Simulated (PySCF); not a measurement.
The aim was a calculation of H₆BeOSi₂ (SMILES [SiH3][Be][O][SiH3]), singlet, geometry from GFN2-xTB (such geometries of metal compounds can be far from the true shape) with CASSCF(10,8)/STO-3G run with PySCF.

Input for PySCF:
```python
from pyscf import gto, scf, mcscf
import numpy

mol = gto.M(
    atom='''
Be   -0.302125    0.246864    0.380730
Si   -1.498279    1.224234    1.888093
H    -1.929959    0.419898    3.042759
H    -2.788257    1.796175    1.469290
H    -0.909604    2.382380    2.579985
O     0.475549   -0.388568   -0.599275
Si    1.371845   -1.120926   -1.728764
H     0.448857   -1.921501   -2.533267
H     2.345285   -1.945484   -1.012823
H     2.007859   -0.056697   -2.505268
''',
    basis='sto-3g',
    charge=0,
    spin=0,
    verbose=3,
)

mf = scf.RHF(mol)
mf.kernel()
mc = mcscf.CASSCF(mf, 35, 10)
mc.fix_spin_(ss=0.0)
mc.kernel()
occ = numpy.linalg.eigvalsh(mc.fcisolver.make_rdm1(mc.ci, mc.ncas, mc.nelecas))[::-1]
ss = mc.fcisolver.spin_square(mc.ci, mc.ncas, mc.nelecas)[0]
print('natural occupations', occ.round(4), ' <S^2>', round(ss, 4))
```

It wrote (shortened):

```
converged SCF energy = -663.10454005253
Traceback (most recent call last):
  File "input.py", line 27, in <module>
  File "site-packages/pyscf/mcscf/mc1step.py", line 870, in kernel
  File "site-packages/pyscf/mcscf/casci.py", line 878, in check_sanity
AssertionError
```

Problem. Why isn't this the intended calculation, and what should change?

Solution. The active space reaches past the basis. The run stops with an error: `AssertionError`. Mend: 8 orbitals.
```diff
 mf.kernel()
-mc = mcscf.CASSCF(mf, 35, 10)
+mc = mcscf.CASSCF(mf, 8, 10)
 mc.fix_spin_(ss=0.0)
```
The mended run converges to -663.16738 Eh.
